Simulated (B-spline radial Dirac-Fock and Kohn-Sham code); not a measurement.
Dipole and non-dipole photoemission parameters of At⁵⁺ 4d5/2

System: astatine as At⁵⁺, [Xe] 4f14 5d10 6s2; threshold 557.0 eV (orbital energy of the model). The computed values come from a radial atomic solver: Dirac-Hartree-Slater photoionisation with a Latter tail; cross sections with all multipoles, angular parameters from the dipole term and its interference with E2.

For linearly polarised light dσ/dΩ = σ/(4π) [1 + β P₂(cos θ) + (δ + γ cos²θ) sin θ cos φ], with θ from the polarisation vector and φ the angle between the beam and the projection of the electron momentum on the plane normal to the polarisation.

```csv
hν (eV),σ (kb),β,γ,δ
739,376,0.009,-0.004,0.162
748,375,0.044,0.014,0.160
756,375,0.075,0.029,0.157
898,349,0.489,0.196,0.099
1486.9,195,1.112,0.033,0.010
1630,168,1.171,-0.007,0.007
2280,90.5,1.309,-0.052,0.013
3040,48.6,1.353,0.049,0.027
4000,25.2,1.353,0.247,0.044
4550,18.2,1.341,0.369,0.054
5280,12.3,1.319,0.527,0.068
5460,11.2,1.313,0.565,0.071
8047.8,?,?,?,?
9000,2.64,1.185,1.194,0.136
10800,1.50,1.124,1.439,0.170
12000,1.07,1.086,1.580,0.192
```

Problem. Give the values at Cu Kα (8047.8 eV).

Solution. σ = 3.70 kb, β = 1.219, γ = 1.045, δ = 0.118.
